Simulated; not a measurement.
Two isomers of CH3BBrFO: A = `OCB(F)Br`, B = `BOC(F)Br`.

Program: an electronic-structure code. Geometries: PBE0-D4/def2-TZVP. ΔE: electronic, gas phase. CCSD(T)/CBS is the MP2 limit (def2-TZVPP, def2-QZVPP) plus CCSD(T) − MP2 in def2-TZVPP, frozen cores. Functionals use def2-TZVPP. B3LYP here is the variant with VWN-RPA as its local correlation; programs differ in this. For Br outer-core shells are correlated without core-valence functions, which leaves a few kJ/mol of doubt a bond. Scalar relativity is left out up to krypton. One conformer a species, not always the lowest.

A:

Z-matrix (Å, degrees):
```
C
B 1 1.560
O 1 1.404 2 118.1
H 1 1.102 2 106.7 3 124.3
H 1 1.102 2 106.7 3 -124.3
Br 2 1.924 1 121.4 3 -0.1
F 2 1.313 1 120.7 3 179.9
H 3 0.963 1 108.7 2 0.2
```

B:

Z-matrix (Å, degrees):
```
C
O 1 1.368
Br 1 1.949 2 110.0
F 1 1.339 2 108.5 3 -118.8
H 1 1.091 2 113.0 3 119.2
B 2 1.357 1 121.3 3 -110.8
H 6 1.198 2 119.5 1 -0.5
H 6 1.190 2 116.4 1 179.8
```

Question: Which isomer does CCSD(T)/CBS put lower? Give the gap. (Estimate.)

Answer: The calculation gave: A, by 47.4 kcal/mol.

Question: Give E(B) − E(A) in kcal/mol with CCSD(T)/def2-TZVPP, B2PLYP, HF/def2-TZVPP, CCSD/def2-TZVPP, MP2/def2-TZVPP, B3LYP, PBE-D4. (Best estimate.)

Answer: the program gave: CCSD(T)/def2-TZVPP 46.1, B2PLYP 45.4, HF/def2-TZVPP 44.2, CCSD/def2-TZVPP 46.5, MP2/def2-TZVPP 47.9, B3LYP 44.4, PBE-D4 45.7. None reverses the order clearly.

Largest T1 diagnostic: 0.012.

From PBE to PBE0 (25 % exact exchange), in def2-TZVPP and without D4, E(B) − E(A) moves by +1.5 kcal/mol. In def2-TZVPP, CCSD(T) changes the Hartree–Fock value by +1.9 kcal/mol (the triples alone add −0.4 kcal/mol) and MP2 changes it by +3.7 kcal/mol.

Wall-clock times of runs on species here (8 atoms): PBE-D4/def2-TZVPP single point (2 runs), 1.7 to 1.9 s each; PBE0-D4/def2-TZVPP single point (2 runs), 2.1 to 2.4 s each; MP2/def2-QZVPP single point (2 runs), 14 to 16 s each; PBE0-D4/def2-TZVP relaxation (2 runs), 29 to 49 s each; PBE0-D4/def2-TZVP vibrational analysis, 87 s; CCSD(T)/def2-TZVPP single point (2 runs), 1.9 to 2.2 min each. They ran on 4 threads of Arm Neoverse V2. The hosts were shared, so the times are rough. The program was a development build.
